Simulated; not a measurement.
Values are calculated unless marked as measured or tabulated.
Pa0.25-, configuration [Rn] 5f2.25 6d1 7s2 (fractional occupations, a model configuration). Code: a radial shooting solver on a logarithmic mesh with Libxc functionals. Model: scalar-relativistic Kohn-Sham, SCAN, spin-unpolarised, spherical densities, finite nucleus; meta-GGA in the generalised Kohn-Sham scheme; Fermi nuclear charge, rms radius 5.6995 fm.

Unscreened Slater integrals over Kohn-Sham orbitals (cm^-1).

| integral | value |
|---|---|
| F0(5f,5f) | 122480 |
| F2(5f,5f) | 58075 |
| F4(5f,5f) | 37042 |
| F6(5f,5f) | 26888 |
| F0(5f,6d) | 71420 |
| F2(5f,6d) | 23772 |
| F4(5f,6d) | 13006 |
| G1(5f,6d) | 18325 |
| G3(5f,6d) | 12230 |
| G5(5f,6d) | 8825.4 |
| F0(5f,7s) | 58519 |
| G3(5f,7s) | 5249.2 |
| F0(5f,6p) | 110560 |
| F2(5f,6p) | 51514 |
| G2(5f,6p) | 39218 |
| G4(5f,6p) | 27886 |
| F0(6d,6d) | 56722 |
| F2(6d,6d) | 28222 |
| F4(6d,6d) | 18203 |
| F0(6d,7s) | 50341 |
| G2(6d,7s) | 20540 |
| F0(6d,6p) | 70672 |
| F2(6d,6p) | 29733 |
| G1(6d,6p) | 30194 |
| G3(6d,6p) | 18710 |
| F0(7s,7s) | 46698 |
| F0(7s,6p) | 57986 |
| G1(7s,6p) | 5529.3 |
| F0(6p,6p) | 104880 |
| F2(6p,6p) | 57026 |

Derived for the open shells (J is the average intra-shell exchange parameter used in DFT+U). 5f: F4/F2 = 0.638, F6/F2 = 0.463, J = (286 F2 + 195 F4 + 250 F6)/6435 = 4748 cm^-1. 6d: Racah B = F2/49 - 5 F4/441 = 369.6 cm^-1, C = 35 F4/441 = 1445 cm^-1, C/B = 3.91, F4/F2 = 0.645, J = (F2 + F4)/14 = 3316 cm^-1.

Time and hardware: the run behind this took 0.25 s (wall time) on one thread (processor not recorded).
